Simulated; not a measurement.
A set of 12 reactions (ligand exchange), with CCSD(T)/CBS values in kJ/mol:

```csv
reaction,ΔE
`[SiH3][O][InH][Br]` + `CB(N)O` → `CB(N)O[SiH3]` + `[OH][InH][Br]`,18.4
`CN[SiH2][AlH2]` + `O[SiH3]` → `[AlH2][O][SiH3]` + `CN[SiH3]`,-176.8
`[CH3][AlH][O][SiH3]` + `[SiH3]N[SiH3]` → `[CH3][AlH][N]([SiH3])[SiH3]` + `O[SiH3]`,55.9
`BC(C)[SeH]` + `O=[C](O)[GeH3]` → `BO[C](=O)[GeH3]` + `CC[SeH]`,-108.5
`[NH2][Sn][N]([SiH3])[SiH3]` + HCl → `[NH2][Sn][Cl]` + `[SiH3]N[SiH3]`,-78.6
`[SiH3][GeH2][SiH3]` + `O[Si](F)(Cl)O[SiH3]` → `F[Si](Cl)(O[SiH3])O[SiH3]` + `[SiH3][GeH3]`,-83.7
`F[B](F)[AlH2]` + `N=C[SiH3]` → `[AlH2]/[N]=C\[SiH3]` + `FBF`,-116.0
`C[SiH2]OP` + `O[SiH3]` → `[SiH3]OP` + `C[SiH2]O`,2.6
`[SH][SnH2][Cl]` + `O[SiH3]` → `[SiH3][O][SnH2][Cl]` + H₂S,19.2
`BN(C=C)[SiH2][SiH3]` + `OB[SiH3]` → `[SiH3]BO[SiH3]` + `BN([SiH3])C=C`,-83.0
`CC(O)(F)[SiH2]F` + `O=CO` → `O=CO[SiH2]F` + `CC(O)F`,-124.3
`C[SiH](O)[GaH2]` + NH₃ → `[NH2][GaH2]` + `C[SiH2]O`,-55.9
```

Gas-phase electronic energies from the program, PBE0-D4/def2-TZVP geometries. CCSD(T)/CBS is the MP2 limit (def2-TZVPP, def2-QZVPP) plus CCSD(T) − MP2 in def2-TZVPP, frozen cores. This one scheme is used for every species. DFT in def2-TZVPP. B3LYP here is the variant with VWN-RPA as its local correlation; programs differ in this. def2 core potentials past Kr. For Br, Ga, Ge, In, Se, Sn outer-core shells are correlated without core-valence functions, which leaves a few kJ/mol of doubt a bond. Scalar relativity is left out up to krypton. One conformer a species, not always the lowest.

(1) Give the mean, mean absolute and largest difference (level minus CCSD(T)/CBS, kJ/mol) for: PBE-D4, PBE0-D4, ωB97X-V, B2PLYP, PBE, r2SCAN, PBE0, B3LYP, HF/def2-TZVPP, MP2/def2-TZVPP, CCSD/def2-TZVPP, CCSD(T)/def2-TZVPP, MP2/def2-QZVPP, HF/CBS(def2). (Estimate.)

The largest T1 diagnostic in the set is 0.016, for `O=CO` (customary mark 0.02).

CCSD(T)/CBS is a level of theory with its own doubt, and the functionals carry their triple-zeta basis error, so these figures describe this set and don't rank the functionals.

## Answers

(1) The calculation gave: 
```csv
level,mean,mean absolute,largest
PBE-D4,10.0,12.6,27.4
PBE0-D4,7.1,9.5,19.5
ωB97X-V,0.6,2.9,-11.7
B2PLYP,-3.4,5.4,-14.4
PBE,9.0,12.5,25.8
r2SCAN,0.8,4.6,-13.9
PBE0,6.2,9.8,-19.7
B3LYP,-2.3,6.2,-27.7
HF/def2-TZVPP,-12.2,17.0,-39.0
MP2/def2-TZVPP,-2.8,4.4,-11.6
CCSD/def2-TZVPP,-1.5,2.6,4.4
CCSD(T)/def2-TZVPP,0.0,1.0,4.7
MP2/def2-QZVPP,-3.2,4.5,-11.8
HF/CBS(def2),-13.5,18.5,-38.9
```

Wall times of runs on species here (2 to 16 atoms): PBE-D4/def2-TZVPP single point (43 runs), 0.2 to 13 s each on 2 to 4 threads, plus one NVIDIA H100 GPU for 5 of the runs; wB97X-V/def2-TZVPP single point (43 runs), 0.45 to 18 s each on 2 to 4 threads, plus one NVIDIA H100 GPU for 5 of the runs; PBE0-D4/def2-TZVP relaxation (43 runs), 0.6 s to 4.3 min each on 2 to 4 threads, plus one NVIDIA H100 GPU for 5 of the runs; PBE0-D4/def2-TZVP vibrational analysis (36 runs), 1.5 s to 4.6 min each on 2 to 4 threads, plus one NVIDIA H100 GPU for 2 of the runs. They ran on various AMD EPYC, Arm Neoverse and Intel Xeon processors (where recorded). Some hosts and some GPUs were shared with other jobs. The program was a development build.
